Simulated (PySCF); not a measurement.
C5H5Cl, SMILES C(=C/C#CC)/Cl.

Coordinates come from a PBE0-D3(BJ)/def2-SVP optimisation. The structure was generated by enumeration; whether it is a known compound was not checked.

Two levels are set side by side: TDDFT-PBE/def2-SVPD (PySCF) and TDDFT-ωB97X/def2-SVPD (PySCF). Vertical, same geometry. The lowest singlet is HOMO−1→LUMO 100 % with PBE and HOMO−1→LUMO 93 % with the other functional; states are paired by order. Differences are taken from unrounded values.

```csv
quantity,TDDFT-ωB97X
lowest singlet excitation (eV),5.31
lowest triplet excitation (TDA) (eV),3.32
first bright state (f over 0.05) (eV),5.42
its oscillator strength,0.36
```

### Question
What does TDDFT-PBE give, and how far is it from TDDFT-ωB97X? (The exact figures need the calculation; the answer reports its results.)

### Answer

| quantity | TDDFT-PBE | TDDFT-PBE minus TDDFT-ωB97X |
|---|---|---|
| lowest singlet excitation (eV) | 4.59 | -0.72 |
| lowest triplet excitation (TDA) (eV) | 3.16 | -0.16 |
| first bright state (f over 0.05) (eV) | 4.94 | -0.47 |
| its oscillator strength | 0.34 | -0.02 |

Functionals without exact exchange tend to place singlet excitations lower, as here. Differences between two approximate levels are no errors against the true value.

Rough cost on one machine, each run with all the roots and properties that it gave: TDDFT-ωB97X against TDDFT-PBE about 8 times.
